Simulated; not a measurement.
All-electron atom: Tb in [Xe] 4f9 6s2. Calculated with a radial shooting solver on a logarithmic mesh with Libxc functionals: scalar-relativistic Kohn-Sham, PBEsol, spin-polarised, spherical densities, finite nucleus; open shells are filled with parallel spins first (spin-orbit coupling, left out, can overturn this in heavy ions); Fermi nuclear charge, rms radius 5.06 fm.

Local quantities along the radius. ELF = 1/(1 + alpha^2) is the electron localisation function; alpha = (tau - tau_W)/tau_unif compares the Pauli kinetic energy density with that of the uniform gas (summed over spins); r v_xc is r times the local exchange-correlation potential of spin up (hartree bohr); -r V(r) is the screened charge that the Kohn-Sham potential of spin up presents (atomic units); 4 pi r^2 rho is in e/bohr. tau is taken from the large components.

r (bohr)	ELF	alpha	r v_xc	-r V(r)	4 pi r^2 rho
0.001226	0.999	0.02436	-0.1101	64.57	6.107
0.001675	0.999	0.02587	-0.1330	64.40	9.976
0.002288	0.999	0.02866	-0.1636	64.17	15.95
0.003125	0.999	0.03350	-0.2026	63.85	24.76
0.00427	0.998	0.04191	-0.2504	63.41	36.93
0.005787	0.997	0.05669	-0.3048	62.85	51.75
0.007905	0.993	0.08627	-0.3659	62.08	68.13
0.0108	0.978	0.1508	-0.4267	61.07	81.59
0.01475	0.913	0.3080	-0.4784	59.76	86.97
0.02016	0.673	0.6966	-0.5133	58.08	82.74
0.02732	0.370	1.305	-0.5392	56.01	76.93
0.03732	0.377	1.286	-0.6133	53.40	83.72
0.05099	0.644	0.7440	-0.7599	50.24	105.2
0.06965	0.738	0.5952	-0.8742	46.45	115.3
0.09516	0.495	1.010	-0.8971	42.04	97.34
0.13	0.361	1.331	-0.9482	37.09	87.81
0.1762	0.668	0.7055	-1.150	31.94	101.9
0.2407	0.684	0.6801	-1.197	26.49	82.94
0.3288	0.239	1.786	-1.054	21.03	46.23
0.4492	0.572	0.8644	-1.287	15.89	50.09
0.6137	0.701	0.6530	-1.411	11.19	45.72
0.8384	0.401	1.223	-1.256	7.503	23.32
1.136	0.397	1.234	-1.174	4.961	13.19
1.552	0.595	0.8252	-1.118	3.183	7.952
2.121	0.337	1.403	-0.8995	1.996	3.086
2.897	0.110	2.845	-0.6946	1.260	1.082
3.958	0.541	0.9212	-0.7219	0.9524	0.6396
5.407	0.941	0.2498	-0.6349	0.6937	0.2949
7.329	0.926	0.2824	-0.4123	0.4207	0.06506
10.01	0.266	1.660	-0.2599	0.2603	0.005547
13.68	0.000	53.25	-0.08950	0.08950	0.0001461

On this mesh the ELF has minima near r = 0.032, 0.11, 0.33, 0.98, 2.9 bohr, which separate the shells, and maxima near 0.070 (0.74), 0.21 (0.74), 0.52 (0.71), 1.6 (0.59), 6.3 (0.95).

Run time: the run behind this took 0.38 s of wall time on one thread (processor not recorded).
